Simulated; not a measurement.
Input (PBE/def2-TZVPD):

Input:
```yaml
crystal:
  periodic: [false, false, false]
  atoms:
    - {symbol: Re, position_ang: [0.00000000, 0.00000000, 0.00000000]}
    - {symbol: F, position_ang: [-0.00000000, -0.00000000, -1.92957506]}
    - {symbol: F, position_ang: [0.00000000, 0.00000000, 1.92957506]}
basis:
  gaussian:
    orbitals: def2-TZVPD
hamiltonian:
  xc: {name: PBE}
magnetization: {spin_polarized: true, initial_magnetization: 5}
output: {forces: true}
```

Output:

```
Functional definition: PBE
integrals: 0.04 GiB planned
761 factors; their error is unknown
mean field: 0.39 GiB planned
mean field evaluation 1: about -7559.3148 eV, gradient 3.5e1 eV
mean field evaluation 2: about -7499.8573 eV, gradient 1.3e2 eV
mean field evaluation 4: about -7562.8405 eV, gradient 4.2e0 eV
mean field evaluation 8: about -7562.9188 eV, gradient 2.8e-2 eV
mean field evaluation 16: about -7562.9148 eV, gradient 4.7e-6 eV
mean field -7562.91478316 eV, -277.9319919533 hartree, gradient 4.6e-6 eV, S^2 8.755323; 0 other end points of the search recorded, 0 dependent functions left out
the calculation of the forces begins
reference -7562.91483293 eV, -277.9319937822 hartree; 19, 14 occupied and 104, 109 virtual orbitals, 761 factors
Total energy: -7562.91483293 eV, -277.9319937822 hartree
Atom 0 at     0.000000     0.000000     0.000000 Å, force     0.000000     0.000000    -0.000000 eV/Å
Atom 1 at    -0.000000    -0.000000    -1.929575 Å, force    -0.000000    -0.000000    -0.091776 eV/Å
Atom 2 at     0.000000     0.000000     1.929575 Å, force    -0.000000    -0.000000     0.091776 eV/Å
Dipole moment:    -0.000000     0.000000    -0.000000 e Å
```

The spin state was set by rule; other spins were not relaxed.
